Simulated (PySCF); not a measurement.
The same groups moved round the core (benzene trifluoromethyl+silyl). Isolated molecules, 0 K electronic values unless said otherwise. Strings in code marks are SMILES.

The vertical ionisation energy (Delta-SCF) from two functionals at the same geometries (B3LYP-D3(BJ)/def2-SVP), both in PySCF: PBE-D3(BJ)/def2-TZVP and B3LYP-D3(BJ)/def2-TZVP. B3LYP has the VWN-RPA correlation part, as in Gaussian. Delta-SCF ions had no search for a lower state. 

| species | PBE-D3(BJ)/def2-TZVP (eV) | B3LYP-D3(BJ)/def2-TZVP (eV) |
|---|---|---|
| `FC(F)(F)c1ccc([SiH3])cc1` | 9.40 | 9.57 |
| `FC(F)(F)c1cccc([SiH3])c1` | 9.40 | 9.54 |
| `[SiH3]c1ccccc1C(F)(F)F` | 9.38 | 9.51 |

Over these rows, drawn at random from the members with no instability flagged (it was tested for open shells, ions and some series alone), PBE minus B3LYP-D3(BJ): mean -0.15 eV, from -0.17 eV to -0.13 eV.
